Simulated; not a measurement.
Polarisabilities and homonuclear dispersion coefficients (atomic units). Calculated with a radial shooting solver on a logarithmic mesh with Libxc functionals: scalar-relativistic Kohn-Sham, LDA (Slater exchange, Perdew-Wang correlation), spin-unpolarised, spherical densities, finite nucleus; Fermi nuclear charge, rms radius of each element as measured or else 0.836 A^(1/3) + 0.57 fm. Response by self-consistent Sternheimer equations with the Hartree and adiabatic LDA kernel, the relativistic mass of each level held fixed and spin-orbit coupling left out. For heavy and open-shell atoms this level of theory can miss by tens of per cent. "Uncoupled" leaves out the induced potential. Quadrupole and octupole values are given only where no p, d or f shell is open.

species      configuration  alpha1 (bohr^3)  alpha1, uncoupled  alpha2 (bohr^5)  alpha3 (bohr^7)     C6      C8  recommended alpha1
V2+               [Ar] 3d3            5.291              6.597                -                -  15.92       -                   -
Rn                    [Rn]            35.63              60.15            305.3             5701  440.4   19500            35 +/- 2
Hs       [Rn] 5f14 6d6 7s2            45.95              98.45                -                -  578.7       -            36 +/- 4
Cf           [Rn] 5f10 7s2            117.6              217.7                -                -   1688       -          122 +/- 20
Pd3+              [Kr] 4d7            4.536              6.724                -                -  20.83       -                   -
Ga2+         [Ar] 3d10 4s1            8.614              12.34            24.03            143.9  26.51   451.7                   -
Ca                [Ar] 4s2            146.5              271.8             3204            70860   1953  215900         160.8 +/- 4
Rf+      [Rn] 5f14 6d1 7s2            44.13              79.74                -                -  460.5       -                   -

Recommended values: Schwerdtfeger and Nagle, table of static dipole polarisabilities (2023 update), measured or computed.

Beside tabulated values, note that spin-unpolarised runs miss the spin-polarisation part of the exchange energy of open shells.

Cost: 8 timed runs behind this took 0.75 to 5.5 s of wall time each (median 1.7 s), on one thread (processor not recorded).
